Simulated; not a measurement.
## Reading a saddle point

A first-order saddle point of CH₉NOSi, singlet, PBE0-D4/def2-TZVP, with one imaginary mode of 1251i cm⁻¹:

```xyz
13
angstrom
Si 0.3315 0.7253 0.2586
C -0.6080 -1.2711 0.9117
H 1.4973 0.2246 1.0159
H -0.9731 1.2559 0.7365
O 1.0470 2.1574 -0.2712
H -0.1949 -0.9484 -0.5376
N 0.1904 -0.1957 -1.3648
H -0.5443 -0.8994 1.9397
H -1.6719 -1.4678 0.7256
H -0.0765 -2.2331 0.9153
H 0.4489 2.8799 -0.4631
H -0.5086 0.1385 -2.0161
H 1.0624 -0.3661 -1.8506
```

Basis: def2-TZVPP and def2-QZVPP; cores frozen in the correlated methods. Extrapolation: Hartree–Fock as exp(−7.88 √X), correlation as X^−2.97.

(1) Which contacts change along the imaginary mode, and what lies on either side? (A judgement: the text doesn't fix the answer.)

(2) Which side is lower, and how far does the saddle lie above each? (To be estimated.)

T1 diagnostic: at most 0.011.

Answers

(1) Computed: The step is CH₆OSi ([CH3][SiH2][OH]) + NH₃ → SiNH₅O ([NH2][SiH2][OH]) + CH₄, with the molecules in contact on both sides. Shortening one way: Si1–N7, C2–H6; lengthening the same way: Si1–C2, H6–N7.
```csv
pair,one side (Å),saddle (Å),other side (Å)
Si1–N7,3.80,1.87,1.71
C2–H6,4.05,1.54,1.09
Si1–C2,1.85,2.30,3.94
H6–N7,1.01,1.18,2.92
```

(2) The calculation gives: The side with Si1–N7, C2–H6 short is lower by 0.581 eV; the saddle lies 2.806 eV above it and 2.226 eV above the other (CCSD(T) at an estimated basis limit (MP2 extrapolated from triple and quadruple zeta, plus CCSD(T) − MP2 in triple zeta); electronic energies).

Labels in which every atom is bracketed show which atoms are joined, not bond orders.

For scale, one of the runs: CCSD(T)/def2-TZVPP, 261 basis functions, launched by `dft run in.yaml --threads 4 --pin off --events-out ev --progress --plain --max-ram 9574MiB`. Hardware: 4 CPU threads of an Intel Xeon, shared host. Wall time 3.1 min; peak host memory 6.2 GiB.
